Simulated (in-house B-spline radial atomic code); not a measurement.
**Two electrons outside the [Rn] 5f14 core: the flerovium ion Fl¹²⁺**

Computed with a B-spline radial code for spherical atoms: configuration interaction (CI) of the two valence electrons in the field of the frozen Dirac-Fock core, alone and with many-body perturbation theory for the core (screened one- and two-electron correlation potentials), Breit and QED terms; no-pair Dirac Hamiltonian, finite nucleus. Labels give the configuration (outer n counted up each series) and the leading LS term, or the jj pair where no LS term holds 70 %.

The configuration is carried over from the isoelectronic series.

Command:
```bash
python run_mb.py task.json out
```
Settings (nuclear radius in fm, box in bohr, cutoff in hartree):
```
basis_form          3
Z                   114
core_configuration  [Rn] 5f14
rms_radius          6.10357
mass_number         290
speed_of_light      137.036
box_radius          6.429
lmax                6
intervals           59
virtual_cutoff      25992.0
```

Time taken, with all properties: 2.1 min on 1 thread of Arm Neoverse V2 (shared host).

Excitation energies (cm⁻¹):

| level | purity of the LS term | CI alone | CI + MBPT + Breit + QED | Landé g of the LS mixture |
| --- | --- | --- | --- | --- |
| 6d2 3F2 | 0.756 | 0 | 0 | 0.76 |
| 6d2 3P0 | 0.744 | ? | ? | ? |
| 6d2 3F3 | 0.997 | 47024 | 49636 | 1.08 |
| 6d2 (3/2,5/2)2 | 0.483 (3P) | 57699 | 60148 | 1.18 |
| 6d2 (3/2,5/2)4 | 0.64 (1G) | 61601 | 63945 | 1.09 |
| 6d2 3P1 | 0.997 | 62019 | 64015 | 1.50 |
| 6d2 (5/2,5/2)4 | 0.644 (3F) | 103441 | 108353 | 1.16 |
| 6d2 (5/2,5/2)2 | 0.486 (3P) | 109753 | 115185 | 1.23 |
| 6d2 1S0 | 0.743 | 134627 | 141397 | - |
| 6d7s 3D1 | 1.0 | 212172 | 217937 | 0.50 |
| 6d7s 3D2 | 0.718 | 216566 | 222651 | 1.12 |
| 6d7s 3D3 | 1.0 | ? | ? | ? |

**Question.** Where does 6d2 3P0 lie?

**Answer.** 22965 cm⁻¹ in CI alone and 22881 cm⁻¹ with all corrections.

**Question.** Where does 6d7s 3D3 lie?

**Answer.** 262856 cm⁻¹ in CI alone and 271529 cm⁻¹ with all corrections; g = 1.33.

**Question.** What is the first ionisation energy?

**Answer.** 197.4 eV to the 6d3/2 state of the next ion (194.86 eV from CI alone).
